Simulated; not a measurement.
Reaction (redistribution): `[O]1[SiH2][S][GaH]1` + `FC1([SiH3])BO1` → `[SiH3][Ga]1[O][SiH2][S]1` + `FC1BO1`

Calculated with an electronic-structure code (gas phase, PBE0-D4/def2-TZVP geometries, no zero-point term in ΔE). CCSD(T)/CBS is the MP2 limit (def2-TZVPP, def2-QZVPP) plus CCSD(T) − MP2 in def2-TZVPP, frozen cores. Functionals use def2-TZVPP. B3LYP here is the variant with VWN-RPA as its local correlation; programs differ in this. For Ga outer-core shells are correlated without core-valence functions, which leaves a few kJ/mol of doubt a bond. Scalar relativity is left out up to krypton.

```json
{"level": "BLYP-D4", "ΔE (kJ/mol)": "-44.2", "difference from CCSD(T)/CBS": "2.2"}
{"level": "r2SCAN-D4", "ΔE (kJ/mol)": "-44.4", "difference from CCSD(T)/CBS": "2.0"}
{"level": "B97M-V", "ΔE (kJ/mol)": "-41.4", "difference from CCSD(T)/CBS": "5.0"}
{"level": "r2SCAN0-D4", "ΔE (kJ/mol)": "-46.8", "difference from CCSD(T)/CBS": "-0.4"}
{"level": "BHLYP-D4", "ΔE (kJ/mol)": "-46.6", "difference from CCSD(T)/CBS": "-0.2"}
{"level": "revPBE", "ΔE (kJ/mol)": "-52.0", "difference from CCSD(T)/CBS": "-5.6"}
{"level": "r2SCAN", "ΔE (kJ/mol)": "-44.2", "difference from CCSD(T)/CBS": "2.2"}
{"level": "B3LYP", "ΔE (kJ/mol)": "-46.3", "difference from CCSD(T)/CBS": "0.1"}
{"level": "r2SCANh", "ΔE (kJ/mol)": "-45.1", "difference from CCSD(T)/CBS": "1.3"}
{"level": "CCSD(T)/def2-SVP", "ΔE (kJ/mol)": "-47.8", "difference from CCSD(T)/CBS": "-1.4"}
{"level": "HF/def2-TZVPP", "ΔE (kJ/mol)": "-43.1", "difference from CCSD(T)/CBS": "3.3"}
{"level": "SCS-MP2/def2-TZVPP", "ΔE (kJ/mol)": "-41.1", "difference from CCSD(T)/CBS": "5.3"}
{"level": "CCSD/def2-TZVPP", "ΔE (kJ/mol)": "-45.4", "difference from CCSD(T)/CBS": "1.0"}
{"level": "HF/def2-QZVPP", "ΔE (kJ/mol)": "-41.9", "difference from CCSD(T)/CBS": "4.5"}
{"level": "MP2/CBS(def2)", "ΔE (kJ/mol)": "-44.1", "difference from CCSD(T)/CBS": "2.3"}
{"level": "CCSD/CBS(def2)", "ΔE (kJ/mol)": "-46.9", "difference from CCSD(T)/CBS": "-0.5"}
{"level": "CCSD(T)/CBS", "ΔE (kJ/mol)": "-46.4", "difference from CCSD(T)/CBS": "0"}
```

Q: What do rigid-rotor, harmonic-oscillator terms from PBE0-D4/def2-TZVP frequencies (298.15 K, 1 bar) make of the CCSD(T)/CBS value? (An estimate is asked.)

A: Computed: ΔZPE = +9.4 kJ/mol, ΔH = -35.4 kJ/mol, ΔS = 24 J/(mol·K), ΔG = -42.4 kJ/mol. Modes under 50 cm⁻¹ make the entropy rough.

Largest T1 diagnostic among the species: 0.016.

Leaving LDA and LC-ωPBE aside and taking each functional with its dispersion term where it has one, the values, not all of them listed here, spread over 12.1 kJ/mol, from HSE06-D4 to ωB97M-V. LDA lies +5.1 kJ/mol from PBE without D4.

CCSD(T)/CBS has its own doubt, a few kJ/mol and more with outer-core shells, so smaller differences from it don't rank the levels.

Wall times of runs on species here (6 to 10 atoms): BLYP-D4/def2-TZVPP single point (4 runs), 1.4 to 3.4 s each on 2 threads, plus one NVIDIA H100 GPU for one of the runs; BHLYP-D4/def2-TZVPP single point (4 runs), 1.8 to 6 s each on 2 threads, plus one NVIDIA H100 GPU for one of the runs; r2SCAN0-D4/def2-TZVPP single point (4 runs), 2.6 to 11 s each on 2 threads, plus one NVIDIA H100 GPU for one of the runs; B97M-V/def2-TZVPP single point (4 runs), 4.4 to 15 s each on 2 threads, plus one NVIDIA H100 GPU for one of the runs; PBE0-D4/def2-TZVP relaxation (4 runs), 15 to 87 s each on 2 threads, plus one NVIDIA H100 GPU for one of the runs; PBE0-D4/def2-TZVP vibrational analysis (4 runs), 50 s to 2.8 min each on 2 threads, plus one NVIDIA H100 GPU for one of the runs. They ran on various AMD EPYC and Arm Neoverse processors. The hosts and some GPUs were shared, and the program was a development build.
